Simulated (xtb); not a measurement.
C$_{3}$H$_{9}$N, charge -1, doublet, at the geometry of the source list (a state made from the parent by changing its charge; the spin is typed, not shown lowest). The extra electron isn't bound: it fills orbitals above zero energy and is held on the molecule only by the small basis, so the energy and charges don't describe a stable anion.

xtb was given this input:
```
$ xtb mol.xyz --gfn 1 --chrg -1 --uhf 1 --etemp 10000 --json

# file mol.xyz
13

C     -1.84920000    -0.01180000     0.24420000
C     -0.45170000    -0.44620000    -0.17220000
N      0.50820000     0.61060000     0.09070000
C      1.86330000     0.24610000    -0.26290000
H     -2.12030000     0.90360000    -0.27380000
H     -2.57180000    -0.78570000    -0.00010000
H     -1.88760000     0.17370000     1.31550000
H     -0.18660000    -1.38970000     0.34160000
H     -0.43000000    -0.64000000    -1.24940000
H      0.46920000     0.85900000     1.07650000
H      2.52560000     1.07800000    -0.03140000
H      1.90260000     0.05650000    -1.33590000
H      2.22840000    -0.65400000     0.25730000
```

Q: What does this run give for the total energy (a free energy at this electronic temperature), Mulliken partial charges in atom order?

A: 
```yaml
total energy (a free energy at this electronic temperature): -14.4814 Eh
partial_charges_in_atom_order: C1 -0.05, C2 0.12, N3 -0.41, C4 0.10, H5 -0.09, H6 -0.12, H7 -0.10, H8 -0.10, H9 -0.09, H10 0.10, H11 -0.13, H12 -0.11, H13 -0.12
```
